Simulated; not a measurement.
Reaction (atomization): `N=CC(F)([SiH3])S` → 2 C• + F• + 6 H• + N• + S• + Si•

Isolated molecules relaxed with PBE0-D4/def2-TZVP; ΔE leaves out vibrations. CCSD(T)/CBS adds triple-zeta CCSD(T) − MP2 to the extrapolated MP2 energy (def2 sets, frozen cores). This one scheme is used for every species, atoms too. Functionals use def2-TZVPP. B3LYP here is the variant with VWN-RPA as its local correlation; programs differ in this. No spin–orbit coupling; open shells (•) take unrestricted orbitals. Spin–orbit coupling would lower the free atoms: a little for C, F, S, Si. One conformer a species, not always the lowest.

`N=CC(F)([SiH3])S`:

Cartesian coordinates in Å:
```
N 1.994 1.505 -0.019
C 1.331 0.496 -0.378
C 0.228 -0.159 0.407
F 0.100 0.481 1.635
Si -1.443 -0.008 -0.518
S 0.671 -1.891 0.615
H 1.697 1.815 0.908
H 1.533 0.038 -1.349
H -1.258 -0.500 -1.904
H -1.867 1.413 -0.518
H -2.426 -0.851 0.207
H -0.560 -2.339 0.914
```

```json
{"level": "PBE0-D4", "ΔE (kcal/mol)": "1014.2"}
{"level": "B3LYP-D4", "ΔE (kcal/mol)": "1012.2"}
{"level": "CCSD/def2-TZVPP", "ΔE (kcal/mol)": "960.0"}
{"level": "CCSD(T)/def2-TZVPP", "ΔE (kcal/mol)": "979.8"}
```

Task: What does CCSD(T)/CBS give? (Estimate.)

Result: The calculation gave: +1010.8 kcal/mol. The listed levels differ from it by 3.4, 1.4, -50.8, -31.0 kcal/mol.

Largest T1 diagnostic among the species: 0.013.

The D4 term adds +12.2 kcal/mol with B3LYP and +6.4 kcal/mol with PBE0; it sums over pairs of atoms, weighted by their polarisabilities, and B3LYP, whose exchange is more repulsive, gets the larger term. In def2-TZVPP, CCSD(T) changes the Hartree–Fock value by +284.8 kcal/mol (the triples alone add +19.8 kcal/mol) and MP2 changes it by +302.6 kcal/mol; breaking electron pairs costs correlation energy, which Hartree–Fock lacks. From PBE to PBE0 (25 % exact exchange), in def2-TZVPP and without D4, ΔE moves by −25.2 kcal/mol: exact exchange takes away binding that semilocal exchange gives to molecules.

For atomizations the MP2-based limit and the directly extrapolated one differ by several kJ/mol either way, and by 10 to 25 for some Ge, Se and Sn compounds, so smaller differences from it don't rank the levels.

Wall-clock times of runs on species here (12 atoms): PBE0-D4/def2-TZVPP single point, 4.3 s; B3LYP-D4/def2-TZVPP single point, 7 s; CCSD(T)/def2-TZVPP single point, 10 s; PBE0-D4/def2-TZVP relaxation, 31 s. They ran on one NVIDIA H100 GPU, with 2 threads of AMD EPYC 7R13. The hosts and some GPUs were shared with other jobs. The program was a development build.
